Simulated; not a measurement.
`B[Se]C=O` + H₂Se → `B[SeH]` + `O=C[SeH]`  (ligand exchange at a B–Se bond)

Computed with an electronic-structure code on PBE0-D4/def2-TZVP structures; ΔE is electronic, products minus reactants. CBS: MP2 limit from def2 TZ/QZ plus the TZ coupled-cluster correction, frozen cores. Functionals use def2-TZVPP. For Se outer-core shells are correlated without core-valence functions, which leaves a few kJ/mol of doubt a bond. Scalar relativity is left out up to krypton. Each species was taken in one conformer, which may not be the lowest.

```tsv
level	ΔE (eV)
LDA (SPW92)	-0.03
BHLYP-D4	-0.01
PBE-QIDH	-0.01
r2SCAN0	-0.02
```

Task: What does CCSD(T)/CBS give? (Best estimate.)

Result: Computed: +0.01 eV. The listed levels differ from it by -0.04, -0.02, -0.02, -0.03 eV.

Largest T1 diagnostic among the species: 0.016.

In def2-TZVPP, CCSD(T) changes the Hartree–Fock value by +0.03 eV (the triples alone add +0.01 eV) and MP2 changes it by +0.04 eV. From BLYP to BHLYP (50 % exact exchange), in def2-TZVPP and without D4, ΔE moves by +0.03 eV. Leaving LDA and LC-ωPBE aside and taking each functional with its dispersion term where it has one, the values, not all of them listed here, spread over 0.03 eV, from PBE-D4 to ωB97M-V.

CCSD(T)/CBS has its own doubt, a few kJ/mol and more with outer-core shells, so smaller differences from it don't rank the levels.

Wall times of runs on species here (3 to 7 atoms): PBE-D4/def2-TZVPP single point (4 runs), 0.8 to 3.5 s each; PBE0-D4/def2-TZVP vibrational analysis (4 runs), 4.5 s to 2.1 min each. They ran on 2 threads of various AMD EPYC and Arm Neoverse processors (where recorded). Some hosts were shared, so the times are rough. The program was a development build.
